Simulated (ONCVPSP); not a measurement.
Transferability test, ONCV potential for Hf (Z = 72)

ONCVPSP 4.0.1 input, shortened (lines: element, Z, core and valence counts, functional; n l f; lmax; l rc ep ncon nbas qcut; lloc lpopt rc5 dvloc0; l nproj debl; icmod fcfact rcfact), PBE, scalar-relativistic:

```
  Hf 72.00   12    2        4      upf
    1    0    2.00
    2    0    2.00
    2    1    6.00
    3    0    2.00
    3    1    6.00
    3    2   10.00
    4    0    2.00
    4    1    6.00
    4    2   10.00
    4    3   14.00
    5    0    2.00
    5    1    6.00
    5    2    2.00
    6    0    0.50
    2
    0    2.60    0.00    5   10    2.10
    1    3.00    0.10    4    8    2.30
    2    3.00    0.00    4    8    4.40
    0    5    2.60    0.00
    0    0    2.60
    1    2    3.40
    2    2    1.30
    3    5.75    1.60
```

In the p channel the program set the typed energies aside and used 0.050, 3.450 Ha.

Energies are relative to the spin-unpolarised reference configuration 5d2 6s0.5; without spin polarisation the order of configurations can differ from experiment.

```tsv
valence configuration	charge	ΔE all-electron (eV)	error AE − PS (meV)
5d2 6s2	0	-14.252	-267
5d2 6s1	+1	-6.275	-35
5d2 6s0	+2	7.905	-40
5d1 6s2	+1	-7.753	-93
```

Levels in the configuration 5d2 6s1:

| level | all-electron (eV) | pseudo (eV) |
| --- | --- | --- |
| 5d | -9.207 | -9.103 |
| 6s | -10.975 | -10.832 |

The ONCVPSP run behind this took 3.6 s of wall time on one thread (processor not recorded).
